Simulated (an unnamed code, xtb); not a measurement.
Breaking the I1–I2 bond in I2 (multiplicity 1 held). Energies count from the point at 2.695 Å.


Restricted levels (R-, RO-) in cc, def2 and unpolarised 6-31G sets keep to the state of the molecule at rest. Active spaces are followed from rest. Left out are points that failed, MP2 points that dive below the minimum, coupled-cluster points behind a jump of the amplitudes or a sharp parting from full CI or MRCI, and small-basis points behind a change of solution. Of the coupled-cluster curves, these end over 12 kcal/mol above U-CCSD(T), on another limit or by the restricted method's failure: R-CCSD/def2-SVP. Levels need not reach the same state.

Frozen-core correlation. Filled d and f shells under p-block atoms count as core.

Codes used: unnamed code (Gaussian basis) for Hartree–Fock, density functionals and correlated methods; xtb for the GFN methods. Each number belongs to the level named beside it. In def2 rows elements past Kr take small-core potentials, without spin–orbit coupling. The GFN methods have no spin term and hold the electronic entropy of 300 K.

Energies in kJ/mol.

| R (Å) | GFN2-xTB | R-MP2/def2-SVP | R-CCSD/def2-SVP | FIC-MRCISD+Q on CASSCF(14,8)/def2-SVP |
|---|---|---|---|---|
| 2.156 | 603 | 367 | 377 | 381 |
| 2.425 | 66 | 63 | 69 | 71 |
| 2.695 | 0 | 0 | 0 | 0 |
| 2.964 | 39 | 24 | 18 | 14 |
| 3.234 | 98 | 74 | 61 | 51 |
| 3.638 | 178 | 147 | 122 | 98 |
| 4.042 | 220 | 198 | 162 | 123 |
| 4.716 | 236 | 225 | 192 | 135 |
| 5.390 | 238 | 202 | 201 | 136 |
| 6.198 | 239 | 147 | 205 | 137 |
| 7.276 | 240 | 61 | 206 | 137 |
| 8.623 | 240 | left out | 206 | 137 |
| 10.779 | 240 | left out | 207 | 137 |

Doubts at one or more of the structures used: a restricted determinant that unrestricted orbitals would lower (R-MP2/def2-SVP, R-CCSD/def2-SVP); other coupled-cluster roots lie near (R-CCSD/def2-SVP).

The unnamed code is a quantum-chemistry and plane-wave program.
